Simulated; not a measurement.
Reactions of CH3BrOSn (`C[O][Sn][Br]`).

Gas-phase electronic energies from the program, PBE0-D4/def2-TZVP geometries. CCSD(T)/CBS adds triple-zeta CCSD(T) − MP2 to the extrapolated MP2 energy (def2 sets, frozen cores). This one scheme is used for every species. def2 core potentials past Kr. For Br, Cd, Ge, Sn, Ti outer-core shells are correlated without core-valence functions, which leaves a few kJ/mol of doubt a bond. Scalar relativity is left out up to krypton. One conformer a species, not always the lowest.

(1) Order these by ΔE at CCSD(T)/CBS, lowest first. (Estimate.)
A. `C[O][Sn][Br]` + `O[SiH2]S` → `[OH][Sn][Br]` + `CO[SiH2]S`
B. `C[O][Sn][Br]` + `CC(C)(O)F` → `[CH3][Sn][Br]` + `COC(C)(O)F`
C. `C[O][Sn][Br]` + `[Cl][Ti]([Cl])([Cl])[Cl]` → `C[O][Sn][Cl]` + `[Cl][Ti]([Cl])([Cl])[Br]`
D. `C[O][Sn][Br]` + `CC` → `C[CH2][Sn][Br]` + CH₃OH
E. `C[O][Sn][Br]` + `[F][GeH]([F])[F]` → `[F][Sn][Br]` + `C[O][GeH]([F])[F]`
F. `C[O][Sn][Br]` + `C[O][Sn][F]` → `C[O][Sn][O]C` + `[F][Sn][Br]`
G. `C[O][Sn][Br]` + `[CH3][Cd][OH]` → `C[O][Sn][OH]` + `[CH3][Cd][Br]`

Largest T1 diagnostic: 0.025, for `[Cl][Ti]([Cl])([Cl])[Cl]`.

Results:

(1) G (-53.9 kJ/mol), E (-10.3 kJ/mol), C (+9.4 kJ/mol), A (+18.0 kJ/mol), F (+26.1 kJ/mol), B (+101.8 kJ/mol), D (+112.3 kJ/mol).

Wall-clock times of runs on species here: PBE0-D4/def2-TZVP vibrational analysis (20 runs), 20 s to 3.4 min each. They ran on 2 to 4 threads of various AMD EPYC, Arm Neoverse and Intel Xeon processors (where recorded), plus one NVIDIA H100 GPU for one of the runs. Some shared hosts and GPUs; development build.
